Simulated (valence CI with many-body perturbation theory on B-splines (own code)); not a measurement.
# Hyperfine factors and g values of Rf XXXIII

Calculated by relativistic CI+MBPT: four valence electrons over a frozen Dirac-Fock core [Xe] 4f14, a basis of 7 s, 7 p, 8 d, 6 f, 4 g, 1 h functions for each j, with the one-electron correlation potential Σ1 (screened to all orders), the two-electron term Σ2, the three-electron term Σ3, Breit, model QED; selected single and double excitations, second order for the rest, scaled by the run's own slope (own B-spline code, finite nucleus).

The last digits are not significant, and no measured levels were compared; by estimate large intervals hold to a few tenths of a per cent, small ones and those within an open d or f shell to about a per cent. The list stops below the first excitations out of the core.

A/g_I is the dipole constant over the nuclear g factor μ/I (μ in nuclear magnetons, uniformly magnetised nucleus), B/Q the quadrupole constant per barn. Both hold the static response of the core; the bare values leave it out. Large factors of s and p1/2 electrons are usually good to 5 to 10 %; those of open d and f shells near neutrality can be off by tens of per cent, and small factors of p3/2, d and f electrons come from cancelling terms and can be off by a factor of two or in sign, in half-filled shells by more. B is blank for J = 1/2, where it vanishes, and for nearly pure S terms. Energies count from the lowest level. Levels with J = 0 are left out.

Levels are named by their leading jj configuration (3d3/2^4 stands for four electrons in 3d with j = 3/2), which in mixed levels can hold well under half, so a name can repeat and another be missing. Letters in brackets count levels of one name in rising energy.

```csv
Level,E (cm⁻¹),g,A/g_I (MHz),A/g_I bare,B/Q (MHz/b),B/Q bare
(5d3/2^3 5d5/2) J=1,178000,1.498,-6490,-2820,4520,3980
(5d3/2^3 5d5/2) J=4,207890,1.062,13800,15000,-969,-1680
(5d3/2^3 5d5/2) J=2,213050,1.192,8040,10000,18400,16800
(5d3/2^3 5d5/2) J=3,220110,1.109,12000,13500,14200,12700
(5d3/2^2 5d5/2^2) J=2 [a],376580,1.319,183,2460,9350,8610
(5d3/2^2 5d5/2^2) J=4 [a],385420,1.144,10100,11800,-8430,-8200
(5d3/2^2 5d5/2^2) J=3 [a],387620,1.193,7260,9090,2660,2360
(5d3/2^2 5d5/2^2) J=5,398730,1.087,12200,13500,13300,11900
(5d3/2^2 5d5/2^2) J=1,407540,1.054,15100,16500,2870,2500
(5d3/2^2 5d5/2^2) J=6,407690,1.072,13200,14400,17000,15200
(5d3/2^2 5d5/2^2) J=3 [b],414750,1.058,14500,15800,2970,2680
(5d3/2^2 5d5/2^2) J=4 [b],418470,1.036,14600,15500,-2810,-2290
(5d3/2^2 5d5/2^2) J=2 [b],420500,1.074,13100,14300,8490,7730
(5d3/2^2 5d5/2^2) J=2 [c],448760,0.974,18400,19100,-3360,-3240
(5d3/2^2 5d5/2^2) J=4 [c],459250,1.180,8430,10300,26400,24000
(5d3/2^2 5d5/2^2) J=2 [d],486880,1.099,12600,14100,-10800,-9620
(5d3/2 5d5/2^3) J=4 [a],584770,1.180,7660,9360,-17300,-16000
(5d3/2 5d5/2^3) J=3 [a],586590,1.223,4840,6610,3100,3140
(5d3/2 5d5/2^3) J=1 [a],597680,1.038,12200,12600,5710,4940
(5d3/2 5d5/2^3) J=5,603150,1.141,9980,11600,-10900,-10100
(5d3/2 5d5/2^3) J=6,606030,1.088,12000,13200,22100,20500
(5d3/2 5d5/2^3) J=2 [a],619060,1.062,14100,15300,12100,10700
(5d3/2 5d5/2^3) J=3 [b],624150,1.089,12200,13400,4160,4300
(5d3/2 5d5/2^3) J=1 [b],654150,1.399,-1010,2330,-11000,-9870
(5d3/2 5d5/2^3) J=3 [c],655770,1.061,13500,14600,21300,19100
(5d3/2 5d5/2^3) J=4 [b],658820,1.054,13700,14800,21400,19800
(5d3/2 5d5/2^3) J=2 [b],664700,1.122,10900,12400,-28700,-26100
(5d5/2^4) J=4,807410,1.172,7750,9350,-17900,-16000
(5d5/2^4) J=2,827120,1.135,8510,9650,13200,11800
```

The run behind this needed 1.8 min of wall time on one thread of Intel Xeon at 2.3 GHz. The host was shared with other jobs.
